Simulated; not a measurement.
Isolated molecules relaxed with PBE0-D4/def2-TZVP; ΔE leaves out vibrations. CBS: MP2 limit from def2 TZ/QZ plus the TZ coupled-cluster correction, frozen cores. This one scheme is used for every species. DFT in def2-TZVPP. HSE06 is defined as in plane-wave codes. Each species was taken in one conformer, which may not be the lowest.

Consider the alkene loss: `CC(C)(C)C(=O)CC=O` → `O=CCC=O` + `C=C(C)C`.

| level | ΔE (kcal/mol) |
| --- | --- |
| HSE06-D4 | 32.5 |
| r2SCAN | 30.1 |

Q: What does CCSD(T)/CBS give? (Estimate.)

A: The calculation gave: +31.3 kcal/mol. The listed levels differ from it by 1.2, -1.2 kcal/mol.

Largest T1 diagnostic among the species: 0.016.

At CCSD(T), def2-SVP lies +2.1 kcal/mol from the extrapolated value and def2-TZVPP +0.0 kcal/mol. From BLYP to BHLYP (50 % exact exchange), in def2-TZVPP and without D4, ΔE moves by +9.5 kcal/mol.

CCSD(T)/CBS has its own doubt, a few kJ/mol and more with outer-core shells, so smaller differences from it don't rank the levels.

Wall times of runs on species here: PBE0-D4/def2-TZVP vibrational analysis (2 runs), 95 s to 5.7 min each. They ran on 2 to 4 threads of Arm Neoverse V1 (where recorded). Some shared hosts; development build.
